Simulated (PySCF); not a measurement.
**A basis-limit estimate, worked out**

An elementary step of CH7FOSi, singlet (CH₆OSi ([CH3][O][SiH3]) + HF → CH₅FOSi ([CH3][O][SiH2][F]) + H₂; bonds formed: Si1–F8, H2–H7; bonds broken: Si1–H2, H7–F8). “Start” is the structure reached by relaxing down from the saddle towards the reactants; PBE0-D4/def2-TZVP structures. The saddle:

Si1  (0.696, 0.161, 0.834)
H2  (1.959, -0.978, 0.786)
O3  (-0.877, -0.074, 0.507)
C4  (-1.548, 0.130, -0.720)
H5  (1.305, 1.487, 0.612)
H6  (0.672, -0.115, 2.294)
H7  (1.818, -0.840, -0.170)
F8  (1.184, -0.320, -1.033)
H9  (-1.180, -0.555, -1.485)
H10  (-2.609, -0.052, -0.548)
H11  (-1.418, 1.156, -1.077)
(Å)

PySCF 2.14 with density fitting (its default auxiliary sets; JK sets also for MP2 and CCSD(T)); basis: def2-TZVPP and def2-QZVPP; cores frozen in the correlated methods.

Energies in eV:

| quantity | saddle | start |
| --- | --- | --- |
| Hartree–Fock, triple zeta (X = 3) | -13748.17453 | -13750.12319 |
| Hartree–Fock, quadruple zeta (X = 4) | -13748.72324 | -13750.66528 |
| MP2 correlation, X = 3 | -22.87746 | -22.23070 |
| MP2 correlation, X = 4 | -24.67336 | -24.00730 |
| CCSD(T) correlation, X = 3 | -24.65510 | -24.07072 |

(1) Work out the barrier at the basis limit: extrapolate Hartree–Fock as E(X) = E∞ + A exp(−7.88 √X) and the MP2 correlation as E(X) = E∞ + B X^−2.97 (the exponents that Neese and Valeev fitted for def2-TZVPP and QZVPP), then add CCSD(T) − MP2 in triple zeta.

T1 diagnostic: at most 0.013.

Results:

(1) Each step is linear, so take the differences first (saddle − start): Hartree–Fock 1.94866 (X = 3) and 1.94204 (X = 4); MP2 correlation -0.64676 and -0.66606; CCSD(T) correlation -0.58438.
Two points give E∞ = E(4) + w [E(4) − E(3)], with w = 1/(exp(7.88 (2 − √3)) − 1) = 0.1377 for Hartree–Fock and w = 1/((4/3)^2.97 − 1) = 0.7407 for the correlation.
Hartree–Fock: 1.94204 + 0.1377 × (-0.00662) = 1.9411 eV.
MP2 correlation: -0.66606 + 0.7407 × (-0.01930) = -0.6804 eV.
CCSD(T) − MP2: -0.58438 − (-0.64676) = 0.0624 eV.
Sum: 1.9411 + (-0.6804) + 0.0624 = 1.3231 eV, or 30.51 kcal/mol. Plain CCSD(T) in triple zeta gives 1.3643 eV, so the larger basis shifts the result by -0.0412 eV.

Labels in which every atom is bracketed show which atoms are joined, not bond orders.

For scale, one of the runs: CCSD(T)/def2-TZVPP, 233 basis functions, launched by `OMP_NUM_THREADS=4 python run.py`. Hardware: 4 CPU threads of an Arm Neoverse V2, shared host. Wall time 15 min; peak host memory 4.5 GiB.
